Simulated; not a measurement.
Results of a calculation; reference values are marked as such.
Polarisability of the nobelium ion No+, [Rn] 5f14 7s1, at imaginary frequency. Code: a radial shooting solver on a logarithmic mesh with Libxc functionals. Model: scalar-relativistic Kohn-Sham, exchange-only LDA, spin-polarised, spherical densities, finite nucleus; open shells are filled with parallel spins first (spin-orbit coupling, left out, can overturn this in heavy ions); Fermi nuclear charge, rms radius 5.9 fm (estimated from 0.836 A^(1/3) + 0.57 fm). Response by self-consistent Sternheimer equations with the Hartree and adiabatic exchange-only LDA kernel, the relativistic mass of each level held fixed and spin-orbit coupling left out.

| w (hartree) | alpha1(iw) (bohr^3) | alpha2(iw) (bohr^5) |
|---|---|---|
| 0.00266 | 45.49 | 612.5 |
| 0.0143 | 45.24 | 607.9 |
| 0.0360 | 43.93 | 583.7 |
| 0.0697 | 40.22 | 519.0 |
| 0.118 | 33.50 | 412.0 |
| 0.186 | 25.22 | 293.6 |
| 0.280 | 17.82 | 194.6 |
| 0.413 | 12.44 | 123.0 |
| 0.605 | 8.807 | 75.04 |
| 0.892 | 6.258 | 44.31 |
| 1.35 | 4.274 | 25.07 |
| 2.12 | 2.651 | 13.09 |
| 3.59 | 1.395 | 5.851 |
| 6.94 | 0.5485 | 1.961 |
| 17.5 | 0.1232 | 0.3701 |

Static values: alpha1 = 45.50 bohr^3 (6.742 angstrom^3; uncoupled 72.26), alpha2 = 612.7 bohr^5, alpha3 = 6944 bohr^7. C6 = 378.2, C8 = 21800, triple-dipole C9 = 11260 atomic units. One-pole (London) frequency 4 C6 / (3 alpha1^2) = 0.244 hartree, against 0.356 for minus the highest occupied eigenvalue.

Time and hardware: the calculation behind this took 2.6 s (wall time) on one thread (processor not recorded).
